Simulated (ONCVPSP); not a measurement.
# How hard is this californium ONCV potential?

Cf, optimised norm-conserving Vanderbilt (ONCV), made with ONCVPSP 4.0.1 (PBE, scalar-relativistic). Core [Xe] 4f14 5d10, reference 5f9 6s2 6p6 6d1 7s2. Waves: 6s+7s: rc 1.94 bohr, ncon 4, nbas 8, qcut 6.1 1/bohr, 3 projectors, debl 2.2 Ha; 6p: rc 1.90 bohr, ncon 3, nbas 6, qcut 5.7 1/bohr, 1 projector; 6d: rc 2.08 bohr, ncon 4, nbas 9, qcut 4 1/bohr, 2 projectors, debl 2.7 Ha; 5f: rc 1.06 bohr, ncon 3, nbas 8, qcut 14.9 1/bohr, 2 projectors, debl 1.9 Ha. Local part: polynomial inside 1.02 bohr (lpopt 5, dvloc0 0 Ha). Core correction: Teter function, fcfact 5.25, rcfact 1.4.

Q: For each optimised wave give the share of its norm inside rc, the residual kinetic energy above qcut (Ha) and the cutoffs (Ha) for errors of 10, 1, 0.1 and 0.01 mHa per electron.

A:

```
         wave  norm inside rc  residual KE  10 mHa  1 mHa  0.1 mHa  0.01 mHa
           6s           0.931      1.3e-05    11.2   14.3     16.6      21.0
           7s           0.052      9.1e-06     9.0   13.1     16.0      19.2
s projector 3           0.151      1.9e-04    12.7   16.3     20.5      38.4
           6p           0.731      7.1e-05     8.6   12.8     16.4      40.2
           6d           0.242      6.9e-05     4.3    5.9      7.7      47.9
d projector 2           0.126      6.8e-04     6.5    7.8     22.1      52.9
           5f           0.517      1.0e-06    66.7   81.0     92.9     101.7
f projector 2           0.100      7.4e-07    60.2   77.0     90.5     100.5
```

The occupied waves need 81 Ha and 93 Ha for 1 and 0.1 mHa. Note: ghosts flagged at negative energy: s at -273.4 eV, p at -167.5 eV; GHOST(+) flagged for d at 72.5 eV. A true bound ghost makes a file unfit for plane-wave use.

Run time: the ONCVPSP run behind this took 7.9 s (wall time) on one thread (processor not recorded).
